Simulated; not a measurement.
Basis-set extrapolation for `CB1B[SiH2]1` (PBE0-D4/def2-TZVP geometry, frozen core, the Gaussian-basis code of the program). Multiplicity 1, RHF reference.

```csv
,def2-TZVPP,def2-QZVPP
HF,-379.604614,-379.617301
MP2 correlation,-0.504990,-0.536388
CCSD(T) correlation,-0.578204,not run
```

Energies in hartree. Use E(X) = E(∞) + A·exp(−7.88·√X) for Hartree–Fock and E(X) = E(∞) + B·X^(−2.97) for correlation, with X = 3 and 4, and add CCSD(T) minus MP2 of the smaller set to the MP2 limit.

**Question.** What is the CCSD(T) energy at the basis-set limit?

**Answer.** HF limit: -379.617301 + (-0.012687) × 0.13774 = -379.61905. MP2 limit: -0.536388 + (-0.031398) × 0.74074 = -0.55965. Higher-order term: -0.578204 − (-0.504990) = -0.07321. Total: -380.25191 hartree, 181.4 kJ/mol below CCSD(T)/def2-TZVPP.

Wall-clock times of runs on this molecule (10 atoms): PBE0-D4/def2-TZVPP single point, 2.8 s; PBE0-D4/def2-TZVP vibrational analysis, 2 min. They ran on 2 threads of Arm Neoverse V2. The hosts were shared, and the program was a development build.
